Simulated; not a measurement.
The numbers below are computed, except where a source is named.
Isoelectronic series with 4 electrons, each ion in its NIST ground configuration. Level of theory: scalar-relativistic Kohn-Sham, SCAN, spin-unpolarised, spherical densities, finite nucleus; meta-GGA in the generalised Kohn-Sham scheme; Fermi nuclear charge, rms radius of each element as measured or else 0.836 A^(1/3) + 0.57 fm (a radial shooting solver on a logarithmic mesh with Libxc functionals). Total energies (hartree) and mean radii <r> (bohr):

\begin{tabular}{lrrrr}
ion & configuration & E (hartree) & 2s & 1s \\ \hline
Ca16+ & [He] 2s2 & -472.01816 & 0.3227 & 0.07617 \\
Ni24+ & [He] 2s2 & -947.11365 & 0.2236 & 0.05369 \\
Kr32+ & [He] 2s2 & -1593.12569 & 0.1701 & 0.04122 \\
Ru40+ & [He] 2s2 & -2417.87959 & 0.1364 & 0.03325 \\
Te48+ & [He] 2s2 & -3432.01915 & 0.1131 & 0.02767 \\
Er64+ & [He] 2s2 & -6089.7998 & 0.08258 & 0.02028 \\
Os72+ & [He] 2s2 & -7777.3345 & 0.07186 & 0.01766 \\
Po80+ & [He] 2s2 & -9746.1438 & 0.06296 & 0.01548 \\
U88+ & [He] 2s2 & -12042.1350 & 0.05538 & 0.01361 \\
Fm96+ & [He] 2s2 & -14732.5073 & 0.04875 & 0.01196 \\
Hs104+ & [He] 2s2 & -17912.1087 & 0.04282 & 0.01047 \\
\end{tabular}

Cost: 11 timed runs behind this took 0.03 to 0.04 s of wall time each (median 0.03 s), on one thread (processor not recorded).
